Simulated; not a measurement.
Reaction (ligand exchange at the In–N bond): `[NH2][In]([F])[F]` + `CC(C)(C)N` → `CC(C)(C)[NH][In]([F])[F]` + NH₃

Isolated molecules relaxed with PBE0-D4/def2-TZVP; ΔE leaves out vibrations. CCSD(T)/CBS adds triple-zeta CCSD(T) − MP2 to the extrapolated MP2 energy (def2 sets, frozen cores). This one scheme is used for every species. Functionals use def2-TZVPP. B3LYP here is the variant with VWN-RPA as its local correlation; programs differ in this. def2 core potentials past Kr. For In outer-core shells are correlated without core-valence functions, which leaves a few kJ/mol of doubt a bond. One conformer a species, not always the lowest.

CCSD(T)/CBS gives -11.7 kJ/mol.

Problem. Another level gave -4.8 kJ/mol. Which?
A. LDA (SPW92)/def2-TZVPP
B. B3LYP/def2-TZVPP
C. HF/def2-TZVPP
D. ωB97M-V/def2-TZVPP

Solution. D. ωB97M-V -4.8, LDA (SPW92) -9.4, B3LYP 3.0, HF/def2-TZVPP 11.2 kJ/mol.

Largest T1 diagnostic among the species: 0.016.

Leaving LDA and LC-ωPBE aside and taking each functional with its dispersion term where it has one, the values, not all of them listed here, spread over 7.6 kJ/mol, from BLYP-D4 to B2PLYP. LDA lies −8.0 kJ/mol from PBE without D4. The D4 term adds −10.9 kJ/mol with B3LYP and −6.4 kJ/mol with PBE0; it sums over pairs of atoms, weighted by their polarisabilities, and B3LYP, whose exchange is more repulsive, gets the larger term. In def2-TZVPP, CCSD(T) changes the Hartree–Fock value by −20.9 kJ/mol (the triples alone add −3.7 kJ/mol) and MP2 changes it by −23.8 kJ/mol.

CCSD(T)/CBS has its own doubt, a few kJ/mol and more with outer-core shells, so smaller differences from it don't rank the levels.

Wall-clock times of runs on species here (4 to 18 atoms): LC-wPBE/def2-TZVPP single point (2 runs), 0.75 to 2.3 s each on 2 threads, plus one NVIDIA H100 GPU for one of the runs; PBE0-D4/def2-TZVP vibrational analysis (3 runs), 7.5 s to 5.1 min each on 2 to 4 threads. The processor was AMD EPYC 7R13 (where recorded). Some hosts and some GPUs were shared, so the times are rough. The program was a development build.
